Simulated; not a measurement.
A set of 12 reactions (redistribution), with CCSD(T)/CBS values in kJ/mol:

```csv
reaction,ΔE
`F[SiH]1CS1` + `C[SiH](F)[SiH2]O` → `O[SiH]1CS1` + `C[SiH](F)[SiH2]F`,-10.5
`N[Si](F)(F)F` + `FC[SiH2]I` → `F[Si](F)(F)I` + `N[SiH2]CF`,43.8
`[Cl][GeH2][NH][SiH](Cl)Cl` + `O=C[SiH](O)O` → `O=[CH][GeH2][Cl]` + `O[SiH](O)N[SiH](Cl)Cl`,-47.1
`C[B](C)[SnH3]` + `FC(F)(F)[O][GeH3]` → `C[B](C)[GeH3]` + `FC(F)(F)[O][SnH3]`,-9.1
`C[SiH](F)Br` + `N#C[Si](N)(N)Cl` → `C[SiH](F)C#N` + `N[Si](N)(Cl)Br`,6.5
`C[SiH](F)Br` + `[CH3][Sc]([F])[Cl]` → `C[SiH](C)Br` + `[F][Sc]([F])[Cl]`,-99.4
`F[SiH]1[SiH2]S1` + `NB(Cl)CO` → `O[SiH]1[SiH2]S1` + `NB(Cl)CF`,45.4
`O=C[SiH2][SiH3]` + `BOCO[SiH3]` → `BOC[SiH3]` + `O=C[SiH2]O[SiH3]`,-149.3
`N[Si](F)(F)F` + `[OH][GeH2][NH][SiH](O)O` → `O[SiH](O)N[Si](F)(F)F` + `[NH2][GeH2][OH]`,18.1
`C[SiH2][CH2][GeH3]` + `BSBC` → `CBS[SiH2]C` + `B[CH2][GeH3]`,-2.9
`O[SiH](F)NBS` + `O[SiH2]O[SiH2]F` → `F[SiH2]OBS` + `O[SiH2]N[SiH](O)F`,45.3
`[F][GeH2][GeH3]` + `O[Si]O` → `[OH][GeH2][GeH2][F]` + `O[SiH]`,154.3
```

Gas-phase electronic energies from the program, PBE0-D4/def2-TZVP geometries. CBS: MP2 limit from def2 TZ/QZ plus the TZ coupled-cluster correction, frozen cores. This one scheme is used for every species. Functionals use def2-TZVPP. B3LYP here is the variant with VWN-RPA as its local correlation; programs differ in this. def2 core potentials past Kr. For Br, Ge, I, Sc, Sn outer-core shells are correlated without core-valence functions, which leaves a few kJ/mol of doubt a bond. Scalar relativity is left out up to krypton. One conformer a species, not always the lowest.

**Question.** Give the mean, mean absolute and largest difference (level minus CCSD(T)/CBS, kJ/mol) for: PBE-D4, PBE0-D4, B3LYP-D4, ωB97X-V, ωB97M-V, B2PLYP, PBE, HF/def2-TZVPP, MP2/def2-TZVPP, SCS-MP2/def2-TZVPP, CCSD(T)/def2-TZVPP, HF/CBS(def2), MP2/CBS(def2), CCSD/CBS(def2). (Best estimate.)

**Answer.** The program gave:
| level | mean | mean absolute | largest |
| --- | --- | --- | --- |
| PBE-D4 | -1.1 | 6.6 | 29.9 |
| PBE0-D4 | -0.2 | 4.4 | 21.3 |
| B3LYP-D4 | -1.9 | 3.1 | -9.4 |
| ωB97X-V | -1.0 | 2.8 | -12.2 |
| ωB97M-V | -1.0 | 2.2 | -7.0 |
| B2PLYP | -1.0 | 2.1 | -9.3 |
| PBE | -0.5 | 6.5 | 31.8 |
| HF/def2-TZVPP | -0.6 | 5.0 | -8.4 |
| MP2/def2-TZVPP | -0.2 | 2.7 | -10.5 |
| SCS-MP2/def2-TZVPP | -0.8 | 3.1 | -7.8 |
| CCSD(T)/def2-TZVPP | 0.3 | 2.4 | -7.5 |
| HF/CBS(def2) | -0.8 | 5.2 | -10.7 |
| MP2/CBS(def2) | -0.5 | 2.5 | -11.2 |
| CCSD/CBS(def2) | 0.0 | 1.0 | -3.1 |

The largest T1 diagnostic in the set is 0.016, for `[F][Sc]([F])[Cl]` (customary mark 0.02).

CCSD(T)/CBS is a level of theory with its own doubt, and the functionals carry their triple-zeta basis error, so these figures describe this set and don't rank the functionals.

Wall-clock times of runs on species here (4 to 14 atoms): PBE-D4/def2-TZVPP single point (46 runs), 0.4 to 15 s each on 2 to 4 threads, plus one NVIDIA H100 GPU for 6 of the runs; wB97X-V/def2-TZVPP single point (46 runs), 0.95 to 20 s each on 2 to 4 threads, plus one NVIDIA H100 GPU for 6 of the runs; wB97M-V/def2-TZVPP single point (46 runs), 1.2 to 28 s each on 2 to 4 threads, plus one NVIDIA H100 GPU for 6 of the runs; PBE0-D4/def2-TZVP vibrational analysis (35 runs), 6 s to 11 min each on 2 to 4 threads, plus one NVIDIA H100 GPU for one of the runs. They ran on various AMD EPYC, Arm Neoverse and Intel Xeon processors (where recorded). Some hosts and some GPUs were shared, and the program was a development build.
